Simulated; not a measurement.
U13+, 79 electrons, occupied as [Xe] 4f14 5d10 6s1. Method: scalar-relativistic Kohn-Sham, exchange-only LDA, spin-polarised, spherical densities, finite nucleus; open shells are filled with parallel spins first (spin-orbit coupling, left out, can overturn this in heavy ions); Fermi nuclear charge, rms radius 5.8571 fm; computed with a radial shooting solver on a logarithmic mesh with Libxc functionals.

Unscreened Slater integrals over Kohn-Sham orbitals (cm^-1). They are taken over the spin-up orbitals. Empty in this configuration: 6p.

integral,value
"F0(6s,6s)",152700
"F0(6s,5d)",175790
"G2(6s,5d)",31946
"F0(6s,5p)",180950
"G1(6s,5p)",18274
"F0(6s,5s)",184620
"G0(6s,5s)",11308
"F0(6s,6p)",143370
"G1(6s,6p)",92613
"F0(5d,5d)",231920
"F2(5d,5d)",123690
"F4(5d,5d)",84712
"F0(5d,5p)",246730
"F2(5d,5p)",129860
"G1(5d,5p)",162320
"G3(5d,5p)",102750
"F0(5d,5s)",257040
"G2(5d,5s)",114490
"F0(5d,6p)",160810
"F2(5d,6p)",62011
"G1(5d,6p)",18922
"G3(5d,6p)",18894
"F0(5p,5p)",265850
"F2(5p,5p)",143630
"F0(5p,5s)",279780
"G1(5p,5s)",185690
"F0(5p,6p)",164970
"F2(5p,6p)",56011
"G0(5p,6p)",10589
"G2(5p,6p)",14842
"F0(5s,5s)",297240
"F0(5s,6p)",168040
"G1(5s,6p)",17165
"F0(6p,6p)",136180
"F2(6p,6p)",74935

The run behind this took 39 s of wall time on one thread (processor not recorded).
